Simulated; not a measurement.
Values are calculated unless marked as measured or tabulated.
All-electron atom: At67+ in [Ar] (the NIST ground configuration).

Code: a radial shooting solver on a logarithmic mesh with Libxc functionals. Model: scalar-relativistic Kohn-Sham, LDA (Slater exchange, Perdew-Wang correlation), spin-polarised, spherical densities, finite nucleus; Fermi nuclear charge, rms radius 5.5391 fm.

Energy parts (eV):
part                       energy
total                  -481674.25
kinetic                 566975.94
electron-nucleus      -1091130.59
Hartree                  47901.04
exchange-correlation     -5420.64

Orbitals (lengths in bohr, moments of r in powers of bohr; r(90%) holds 90 % of the orbital's charge):
orbital,occ.,eigenvalue (eV),<r^2>,r(90%),<1/r>
1s,2,-101261.7,0.0003256,0.0281,107.1
2s,2,-22704.92,0.004833,0.0992,25.40
2p,6,-20144.15,0.004144,0.0949,22.02
3s,2,-8902.092,0.02786,0.228,10.06
3p,6,-8160.044,0.02814,0.231,9.095
3d,0,-7577.279,0.02213,0.211,8.519
4s,0,-4664.316,0.09777,0.415,5.247
4p,0,-4366.773,0.1022,0.427,4.862

The highest occupied level is 3p at -8160.0 eV. The electron density at the nucleus is 3.779e+06 e/bohr^3 (large components only). The density falls to 0.001 e/bohr^3 at r = 0.50 bohr.

Timing: the run behind this took 0.13 s of wall time on one thread (processor not recorded).
